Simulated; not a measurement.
C₆H₁₃, charge +1, singlet, at a GFN2-xTB geometry (a state made from the parent by changing its charge); HF/def2-SVP.

The program was given this input:
Input:
```yaml
crystal:
  periodic: [false, false, false]
  atoms:
    - {symbol: C, position_ang: [-2.68553839, 0.32747214, 0.07489100]}
    - {symbol: C, position_ang: [-1.40792700, 0.38506938, -0.62675401]}
    - {symbol: C, position_ang: [-0.44259839, -0.67273470, -0.60971474]}
    - {symbol: C, position_ang: [0.20168605, 0.23508956, 0.50384375]}
    - {symbol: C, position_ang: [1.67857842, 0.52058965, 0.20664098]}
    - {symbol: C, position_ang: [2.51676723, -0.74611260, 0.31022722]}
    - {symbol: H, position_ang: [-2.70840184, -0.41807609, 0.86674351]}
    - {symbol: H, position_ang: [-3.41894016, 0.02097921, -0.68203468]}
    - {symbol: H, position_ang: [-3.02297345, 1.29426897, 0.44477559]}
    - {symbol: H, position_ang: [-1.25055698, 1.21106013, -1.31321881]}
    - {symbol: H, position_ang: [0.20187877, -0.77017089, -1.47590578]}
    - {symbol: H, position_ang: [-0.76864188, -1.63542649, -0.23299254]}
    - {symbol: H, position_ang: [0.05103654, -0.26451498, 1.46145091]}
    - {symbol: H, position_ang: [-0.29043690, 1.22369428, 0.60711620]}
    - {symbol: H, position_ang: [1.78764034, 0.96450619, -0.78363911]}
    - {symbol: H, position_ang: [2.03403421, 1.24982363, 0.93690453]}
    - {symbol: H, position_ang: [2.23465583, -1.48416489, -0.43531127]}
    - {symbol: H, position_ang: [2.42270983, -1.19313211, 1.29631335]}
    - {symbol: H, position_ang: [3.56218835, -0.49508757, 0.15499300]}
basis:
  gaussian:
    orbitals: def2-SVP
    symmetry_tolerance_ang: 0.01
hamiltonian:
  xc: hf
total_charge: 1
```

The log (banner, timings and long lists left out):

```
Functional definition: HF
1918 factors; their error is unknown
mean field evaluation 1: about -6370.7265 eV, gradient 4.3e1 eV
mean field evaluation 2: about -6375.2225 eV, gradient 1.7e1 eV
mean field evaluation 4: about -6376.0462 eV, gradient 1.1e0 eV
mean field evaluation 8: about -6376.1567 eV, gradient 7.7e-2 eV
mean field -6376.15672490 eV, -234.3194377257 hartree, gradient 2.8e-5 eV, S^2 0.000000; 0 other end points of the search recorded, 0 dependent functions left out
reference -6376.15672490 eV, -234.3194377257 hartree; 24, 24 occupied and 125, 125 virtual orbitals, 1918 factors
Total energy: -6376.15672490 eV, -234.3194377257 hartree
```
